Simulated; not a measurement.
Input (HSE06/def2-TZVPD):

Input:
```yaml
crystal:
  periodic: [false, false, false]
  atoms:
    - {symbol: C, position_ang: [-0.62794851, 0.14455976, 0.02211786]}
    - {symbol: N, position_ang: [0.49295516, -0.32648534, -0.03155171]}
    - {symbol: H, position_ang: [-1.02369726, 1.16622664, 0.09804423]}
    - {symbol: H, position_ang: [1.34070217, 0.25181215, -0.00988943]}
basis:
  gaussian:
    orbitals: def2-TZVPD
hamiltonian:
  xc: {name: HSE06}
magnetization: {spin_polarized: true, initial_magnetization: 1}
output: {forces: true}
```

End of the output:

```
integrals: 0.01 GiB planned
455 factors; their error is unknown
integrals: 0.05 GiB planned
66 factors; integrals over basis functions are off by at most 1.7e-6 eV
mean field: 0.25 GiB planned
mean field evaluation 1: about -2550.5322 eV, gradient 3.2e1 eV
mean field evaluation 2: about -2544.5517 eV, gradient 4.7e1 eV
mean field evaluation 4: about -2554.5628 eV, gradient 2.2e0 eV
mean field evaluation 8: about -2554.5903 eV, gradient 7.3e-2 eV
mean field evaluation 16: about -2554.5920 eV, gradient 2.6e-5 eV
mean field -2554.59202925 eV, -93.8795255102 hartree, gradient 2.6e-5 eV, S^2 0.755851; 0 other end points of the search recorded, 0 dependent functions left out
the calculation of the forces begins
reference -2554.59206230 eV, -93.8795267249 hartree; 8, 7 occupied and 84, 85 virtual orbitals, 455 factors
Total energy: -2554.59206230 eV, -93.8795267249 hartree
Atom 0 at    -0.627949     0.144560     0.022118 Å, force     0.099842     0.025008    -0.000320 eV/Å
Atom 1 at     0.492955    -0.326485    -0.031552 Å, force     0.016677    -0.043097    -0.003202 eV/Å
Atom 2 at    -1.023697     1.166227     0.098044 Å, force    -0.022421     0.011909     0.001239 eV/Å
Atom 3 at     1.340702     0.251812    -0.009889 Å, force    -0.094098     0.006180     0.002283 eV/Å
Dipole moment:     0.107095     0.432023     0.026648 e Å
```

It need not be the lowest isomer of its formula.
